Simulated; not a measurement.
Reactions of BH$_{5}$OSSi (`BO[SiH2]S`).

Gas-phase electronic energies from the program, PBE0-D4/def2-TZVP geometries. CBS: MP2 limit from def2 TZ/QZ plus the TZ coupled-cluster correction, frozen cores. This one scheme is used for every species. DFT in def2-TZVPP. For Br, Ge outer-core shells are correlated without core-valence functions, which leaves a few kJ/mol of doubt a bond. Scalar relativity is left out up to krypton. One conformer a species, not always the lowest.

| reaction | r2SCAN-D4 (kJ/mol) | ωB97X-V (kJ/mol) | CCSD(T)/CBS(def2) (kJ/mol) |
| --- | --- | --- | --- |
| `BO[SiH2]S` + `NCS` → `BNCS` + `O[SiH2]S` | -29 | -24 | -25 |
| `BO[SiH2]S` + `OCS` → `SCO[SiH2]S` + `BO` | -20 | -18 | -18 |
| `BO[SiH2]S` + `BSCS` → `BSB` + `SCO[SiH2]S` | 100 | 98 | 102 |
| `BO[SiH2]S` + `[NH2][GeH2][F]` → `N[SiH2]S` + `B[O][GeH2][F]` | 22 | 23 | 25 |
| `BO[SiH2]S` → `[SiH3]OBS` | -15 | -11 | -11 |
| `BO[SiH2]S` + `C=C=CN` → `BNC=C=C` + `O[SiH2]S` | -23 | -18 | -21 |
| `BO[SiH2]S` + HBr → `BO[SiH2]Br` + H₂S | -32 | -34 | -36 |
| `BO[SiH2]S` + NH₃ → `BO[SiH2]N` + H₂S | 1 | -3 | -2 |

Largest T1 diagnostic: 0.014, for `BSB`.

Wall-clock times of runs on species here (2 to 11 atoms): PBE0-D4/def2-TZVPP single point (20 runs), 0.25 to 4.8 s each; PBE0-D4/def2-TZVP vibrational analysis (19 runs), 2.9 s to 3.3 min each. They ran on 2 to 4 threads of various AMD EPYC, Arm Neoverse and Intel Xeon processors (where recorded). Some hosts were shared with other jobs. The program was a development build.
